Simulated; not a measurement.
C₁₂H₂₂N₂O₄V⁺, that is V(en)(acac)2 with one electron fewer. Total charge 1; triplet. Geometry PBE-D4/def2-SVP, that of the neutral quartet; atoms count from 1.

Cartesian coordinates in Å:
```
V 0.0845 0.0107 0.0610
N 2.2377 -0.4671 0.0025
C 2.8939 0.3041 1.0732
C 2.0271 0.2613 2.3335
N 0.6927 0.8065 2.0273
H 2.3633 -1.4820 0.1237
H 2.6017 -0.2153 -0.9250
H 3.9233 -0.0500 1.3097
H 2.9733 1.3523 0.7172
H 1.8832 -0.7942 2.6450
H 2.5438 0.7910 3.1663
H 0.6942 1.8356 1.9907
H -0.0045 0.5192 2.7253
O -0.1414 -0.8351 -1.7186
C -0.2726 -2.0995 -1.9446
C -0.3990 -2.4841 -3.4026
C -0.3059 -3.1079 -0.9483
C -0.2592 -2.8935 0.4506
C -0.3654 -4.0686 1.3987
O -0.1525 -1.7322 1.0104
H -0.3873 -3.5792 -3.5625
H -1.3468 -2.0757 -3.8162
H 0.4218 -2.0173 -3.9871
H -0.4139 -4.1467 -1.2920
H -0.3331 -5.0448 0.8776
H -1.3182 -4.0055 1.9693
H 0.4524 -4.0293 2.1500
O 0.6144 1.7862 -0.6875
C -0.1216 2.8494 -0.7148
C 0.5387 4.0866 -1.2844
C -1.4682 2.9036 -0.2804
C -2.2238 1.8133 0.2199
C -3.6786 2.0155 0.5835
O -1.7735 0.6167 0.3985
H -0.0853 4.9947 -1.1764
H 1.5199 4.2578 -0.7916
H 0.7535 3.9335 -2.3650
H -1.9853 3.8696 -0.3726
H -3.9952 3.0740 0.5244
H -3.8673 1.6315 1.6080
H -4.3205 1.4148 -0.0965
```

Single mean-field runs in def2-TZVP are fitted with def2-universal-jkfit.

Estimate the Mulliken populations of the heavy atoms from the PBE0/def2-TZVP orbitals of the program.


```json
{"atom": "V1", "charge (e)": "0.70", "spin (α − β)": "2.13", "d electrons": "3.30"}
{"atom": "N2", "charge (e)": "-0.41", "spin (α − β)": "-0.04", "d electrons": "–"}
{"atom": "C3", "charge (e)": "-0.18", "spin (α − β)": "0.00", "d electrons": "–"}
{"atom": "C4", "charge (e)": "-0.18", "spin (α − β)": "0.00", "d electrons": "–"}
{"atom": "N5", "charge (e)": "-0.41", "spin (α − β)": "-0.04", "d electrons": "–"}
{"atom": "O14", "charge (e)": "-0.42", "spin (α − β)": "-0.04", "d electrons": "–"}
{"atom": "C15", "charge (e)": "0.44", "spin (α − β)": "0.02", "d electrons": "–"}
{"atom": "C16", "charge (e)": "-0.38", "spin (α − β)": "0.00", "d electrons": "–"}
{"atom": "C17", "charge (e)": "-0.47", "spin (α − β)": "-0.01", "d electrons": "–"}
{"atom": "C18", "charge (e)": "0.41", "spin (α − β)": "0.03", "d electrons": "–"}
{"atom": "C19", "charge (e)": "-0.39", "spin (α − β)": "0.00", "d electrons": "–"}
{"atom": "O20", "charge (e)": "-0.43", "spin (α − β)": "-0.04", "d electrons": "–"}
{"atom": "O28", "charge (e)": "-0.43", "spin (α − β)": "-0.04", "d electrons": "–"}
{"atom": "C29", "charge (e)": "0.41", "spin (α − β)": "0.03", "d electrons": "–"}
{"atom": "C30", "charge (e)": "-0.39", "spin (α − β)": "0.00", "d electrons": "–"}
{"atom": "C31", "charge (e)": "-0.47", "spin (α − β)": "-0.01", "d electrons": "–"}
{"atom": "C32", "charge (e)": "0.44", "spin (α − β)": "0.02", "d electrons": "–"}
{"atom": "C33", "charge (e)": "-0.38", "spin (α − β)": "0.00", "d electrons": "–"}
{"atom": "O34", "charge (e)": "-0.42", "spin (α − β)": "-0.04", "d electrons": "–"}
```
Mulliken values depend strongly on the basis.

Where does the spin sit?

Summed by element: V 2.13, N -0.08, C 0.08, H 0.02, O -0.15, of 2 unpaired in all. Largest on single atoms: V1 2.13, N2 -0.04, N5 -0.04.

And the Mayer bond orders between heavy atoms (over 0.3)?

V1–N2 0.46 (2.21 Å); V1–N5 0.46 (2.21 Å); V1–O14 0.69 (1.98 Å); V1–O20 0.60 (2.00 Å); V1–O28 0.61 (2.00 Å); V1–O34 0.69 (1.98 Å); N2–C3 0.96 (1.47 Å); C3–C4 1.00 (1.53 Å); C4–N5 0.96 (1.47 Å); O14–C15 1.27 (1.29 Å); C15–C16 0.99 (1.51 Å); C15–C17 1.38 (1.42 Å); C17–C18 1.39 (1.42 Å); C18–C19 0.98 (1.51 Å); C18–O20 1.32 (1.29 Å); O28–C29 1.32 (1.29 Å); C29–C30 0.98 (1.51 Å); C29–C31 1.39 (1.42 Å); C31–C32 1.38 (1.42 Å); C32–C33 0.99 (1.51 Å); C32–O34 1.27 (1.29 Å).
